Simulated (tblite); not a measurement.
Parent: `[CH3:1][CH2:2][SiH2:3][S:4][SiH2:5][NH2:6]` with C1–C2–Si3–S4 -59°, C2–Si3–S4–Si5 -48°, Si3–S4–Si5–N6 -46°, S4–Si5–N6–H -41° and -179°, C2H11NSSi2.

The geometries are computed with GFN2-xTB (gas phase). One conformer each, not checked by frequencies here.

```json
{"coordinate of the parent": "C1–C2", "value": "1.525 Å"}
{"coordinate of the parent": "C2–Si3", "value": "1.901 Å"}
{"coordinate of the parent": "Si3–S4", "value": "2.147 Å"}
{"coordinate of the parent": "S4–Si5", "value": "2.152 Å"}
{"coordinate of the parent": "Si5–N6", "value": "1.720 Å"}
{"coordinate of the parent": "C1–C2–Si3", "value": "113.0°"}
{"coordinate of the parent": "C2–Si3–S4", "value": "111.7°"}
{"coordinate of the parent": "Si3–S4–Si5", "value": "104.8°"}
{"coordinate of the parent": "S4–Si5–N6", "value": "106.7°"}
```

Q: How does the shared frame change in `[CH:1]#[C:2][Si@@H:3]([CH2:4][CH3:5])[S:6][SiH2:7][NH2:8]` with C2–Si3–C4–C5 -60°, C2–Si3–S6–Si7 59°, Si3–S6–Si7–N8 62°, S6–Si7–N8–H -177° and 44°, C4H11NSSi2? Atoms pair as C1 = C5, C2 = C4, Si3 = Si3, S4 = S6, Si5 = Si7, N6 = N8 (parent first).

A: 
```json
{"parent": "C1–C2", "relative": "C5–C4", "value in the relative": "1.522 Å", "change": "-0.003"}
{"parent": "C2–Si3", "relative": "C4–Si3", "value in the relative": "1.896 Å", "change": "-0.005"}
{"parent": "Si3–S4", "relative": "Si3–S6", "value in the relative": "2.157 Å", "change": "+0.010"}
{"parent": "S4–Si5", "relative": "S6–Si7", "value in the relative": "2.145 Å", "change": "-0.007"}
{"parent": "Si5–N6", "relative": "Si7–N8", "value in the relative": "1.719 Å", "change": "-0.001"}
{"parent": "C1–C2–Si3", "relative": "C5–C4–Si3", "value in the relative": "111.8°", "change": "-1.2"}
{"parent": "C2–Si3–S4", "relative": "C4–Si3–S6", "value in the relative": "107.0°", "change": "-4.7"}
{"parent": "Si3–S4–Si5", "relative": "Si3–S6–Si7", "value in the relative": "102.5°", "change": "-2.3"}
{"parent": "S4–Si5–N6", "relative": "S6–Si7–N8", "value in the relative": "106.0°", "change": "-0.7"}
```

Of the parent's bonds, Si3–S4 changes most (+0.010 Å). Bonds of the relative outside the shared frame: C1≡C2 1.203, C2–Si3 1.852 Å. Point group C1 → C1.

Q: How does the shared frame change in `[CH2:1]=[C:2]([CH3:3])[Si@@H:4]([CH2:5][CH3:6])[S:7][SiH2:8][NH2:9]` with C1–C2–Si4–C5 -75°, C2–Si4–C5–C6 -56°, C2–Si4–S7–Si8 56°, Si4–S7–Si8–N9 -179°, S7–Si8–N9–H 67° and -67°, C5H15NSSi2? Atoms pair as C1 = C6, C2 = C5, Si3 = Si4, S4 = S7, Si5 = Si8, N6 = N9 (parent first).

A: 
```
    parent    relative  value in the relative  change
     C1–C2       C6–C5                1.523 Å  -0.002
    C2–Si3      C5–Si4                1.898 Å  -0.003
    Si3–S4      Si4–S7                2.153 Å  +0.006
    S4–Si5      S7–Si8                2.163 Å  +0.011
    Si5–N6      Si8–N9                1.716 Å  -0.004
 C1–C2–Si3   C6–C5–Si4                 112.2°    -0.8
 C2–Si3–S4   C5–Si4–S7                 106.3°    -5.4
Si3–S4–Si5  Si4–S7–Si8                 102.0°    -2.8
 S4–Si5–N6   S7–Si8–N9                 112.3°    +5.6
```

Of the parent's bonds, S4–Si5 changes most (+0.011 Å). Bonds of the relative outside the shared frame: C1=C2 1.327, C2–C3 1.499, C2–Si4 1.894 Å. Point group C1 → C1.

Q: How does the shared frame change in `[CH3:1][CH2:2][Si@H:3]([CH3:4])[S:5][SiH2:6][NH2:7]` with C1–C2–Si3–C4 -60°, C2–Si3–S5–Si6 176°, Si3–S5–Si6–N7 159°, S5–Si6–N7–H 169° and 25°, C3H13NSSi2? Atoms pair as C1 = C1, C2 = C2, Si3 = Si3, S4 = S5, Si5 = Si6, N6 = N7 (parent first).

A: 
```csv
parent,relative,value in the relative,change
C1–C2,C1–C2,1.523 Å,-0.002
C2–Si3,C2–Si3,1.898 Å,-0.003
Si3–S4,Si3–S5,2.152 Å,+0.005
S4–Si5,S5–Si6,2.148 Å,-0.004
Si5–N6,Si6–N7,1.710 Å,-0.010
C1–C2–Si3,C1–C2–Si3,112.5°,-0.5
C2–Si3–S4,C2–Si3–S5,105.7°,-6.0
Si3–S4–Si5,Si3–S5–Si6,103.0°,-1.8
S4–Si5–N6,S5–Si6–N7,102.8°,-3.9
```

Of the parent's bonds, Si5–N6 changes most (-0.010 Å). Bonds of the relative outside the shared frame: Si3–C4 1.900 Å. Point group C1 → C1.

Q: How does the shared frame change in `[CH3:1][CH2:2][Si@@H:3]([S:4][SiH2:5][NH2:6])[CH:7]1[CH2:8][CH2:9]1` with C1–C2–Si3–S4 -54°, C2–Si3–S4–Si5 167°, Si3–S4–Si5–N6 47°, S4–Si5–N6–H 179° and 40°, C2–Si3–C7–C8 11°, C5H15NSSi2? Atoms pair as C1 = C1, C2 = C2, Si3 = Si3, S4 = S4, Si5 = Si5, N6 = N6 (parent first).

A: 
```csv
parent,relative,value in the relative,change
C1–C2,C1–C2,1.525 Å,0.000
C2–Si3,C2–Si3,1.903 Å,+0.002
Si3–S4,Si3–S4,2.156 Å,+0.009
S4–Si5,S4–Si5,2.148 Å,-0.004
Si5–N6,Si5–N6,1.719 Å,-0.001
C1–C2–Si3,C1–C2–Si3,114.8°,+1.8
C2–Si3–S4,C2–Si3–S4,105.9°,-5.8
Si3–S4–Si5,Si3–S4–Si5,103.7°,-1.1
S4–Si5–N6,S4–Si5–N6,106.7°,0.0
```

Of the parent's bonds, Si3–S4 changes most (+0.009 Å). Bonds of the relative outside the shared frame: Si3–C7 1.885, C7–C8 1.503, C8–C9 1.491, C7–C9 1.505 Å. Point group C1 → C1.

Q: How does the shared frame change in `[CH3:1][C:2]#[C:3][Si@@H:4]([CH2:5][CH3:6])[S:7][SiH2:8][NH2:9]` with C3–Si4–C5–C6 -59°, C3–Si4–S7–Si8 58°, Si4–S7–Si8–N9 -178°, S7–Si8–N9–H 66° and -68°, C5H13NSSi2? Atoms pair as C1 = C6, C2 = C5, Si3 = Si4, S4 = S7, Si5 = Si8, N6 = N9 (parent first).

A: 
```tsv
parent	relative	value in the relative	change
C1–C2	C6–C5	1.522 Å	-0.003
C2–Si3	C5–Si4	1.895 Å	-0.006
Si3–S4	Si4–S7	2.160 Å	+0.013
S4–Si5	S7–Si8	2.155 Å	+0.003
Si5–N6	Si8–N9	1.717 Å	-0.003
C1–C2–Si3	C6–C5–Si4	111.8°	-1.2
C2–Si3–S4	C5–Si4–S7	106.7°	-5.0
Si3–S4–Si5	Si4–S7–Si8	102.7°	-2.1
S4–Si5–N6	S7–Si8–N9	112.0°	+5.3
```

Of the parent's bonds, Si3–S4 changes most (+0.013 Å). Bonds of the relative outside the shared frame: C1–C2 1.444, C2≡C3 1.206, C3–Si4 1.845 Å. Point group C1 → C1.

Time and hardware: 6 timed runs behind this (GFN2-xTB geometry optimisation; inputs of 17 to 24 atoms) needed 1.6 to 6.2 s of wall time each (median 3.4 s), on one thread of Arm Neoverse N1 or Intel Xeon 6975P-C. The hosts were shared with other jobs.
